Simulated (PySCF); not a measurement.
Vibration and rotation of SiAt

UHF-CCSD(T) constants of SiAt, ²Π (doublet), unpaired electrons π ↑ (PySCF, scalar-relativistic core potentials, basis sets Si aug-cc-pV(D+d)Z, At aug-cc-pVDZ-PP with ECP60; masses 27.9769 and 209.9871 u):

| Property | Result |
| --- | --- |
| ωe | 317.1 cm⁻¹ |
| ωexe | 1.0 cm⁻¹ |
| Be | 0.1023 cm⁻¹ |
| αe | 0.000455 cm⁻¹ |
| De to Si + At | 2.61 eV |

**Question.** What force constant and bond length do these constants imply?

**Answer.** Reduced mass μred = 24.688 u; k = 5.8918×10⁻⁷·μred·ωe² (u, cm⁻¹, mdyn/Å) = 1.46 mdyn/Å; Re = √(16.8576/(μred·Be)) (u, cm⁻¹, Å) = 2.584 Å.

**Question.** Estimate the centrifugal constant D from the Kratzer relation and find the Dunham coefficient a1.

**Answer.** D = 4Be³/ωe² = 4.26e-08 cm⁻¹; a1 = −1 − αeωe/(6Be²) = -3.30.

Correlated steps freeze 9 core orbitals. Correlated levels converge slowly with the basis: in double zeta they bind strong bonds too weakly, by up to about 1 eV, and carry superposition errors of some tenths. These are scalar-relativistic numbers at best; spin–orbit coupling would shift them, the dissociation energy most. The state was picked by a PBE0 search and need not be the measured ground state.
